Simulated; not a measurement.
All-electron atom: Te IV in [Kr] 4d10 5s2 5p1. Calculated with a radial shooting solver on a logarithmic mesh with Libxc functionals: scalar-relativistic Kohn-Sham, PBEsol, spin-polarised, spherical densities, finite nucleus; open shells are filled with parallel spins first (spin-orbit coupling, left out, can overturn this in heavy ions); Fermi nuclear charge, rms radius 4.7423 fm.

Unscreened Slater integrals over Kohn-Sham orbitals (eV). They are taken over the spin-up orbitals. Empty in this configuration: 6s.

integral,value
"F0(5p,5p)",11.031
"F2(5p,5p)",6.0252
"F0(5p,5s)",11.770
"G1(5p,5s)",7.8946
"F0(5p,4d)",13.666
"F2(5p,4d)",3.9698
"G1(5p,4d)",1.3109
"G3(5p,4d)",1.2090
"F0(5p,4p)",13.919
"F2(5p,4p)",3.3779
"G0(5p,4p)",0.67371
"G2(5p,4p)",0.86546
"F0(5p,6s)",7.2017
"G1(5p,6s)",0.78057
"F0(5s,5s)",12.745
"F0(5s,4d)",15.470
"G2(5s,4d)",2.0437
"F0(5s,4p)",15.820
"G1(5s,4p)",1.1432
"F0(5s,6s)",7.3833
"G0(5s,6s)",0.46455
"F0(4d,4d)",25.435
"F2(4d,4d)",12.844
"F4(4d,4d)",8.5022
"F0(4d,4p)",27.367
"F2(4d,4p)",13.858
"G1(4d,4p)",17.626
"G3(4d,4p)",10.896
"F0(4d,6s)",7.9689
"G2(4d,6s)",0.37435
"F0(4p,4p)",29.811
"F2(4p,4p)",15.640
"F0(4p,6s)",8.0548
"G1(4p,6s)",0.25425
"F0(6s,6s)",6.0041

Derived for the open shells (J is the average intra-shell exchange parameter used in DFT+U). 5p: J = F2/5 = 1.205 eV.

The run behind this took 0.22 s on one thread of Arm Neoverse V2. The host was shared with other jobs.
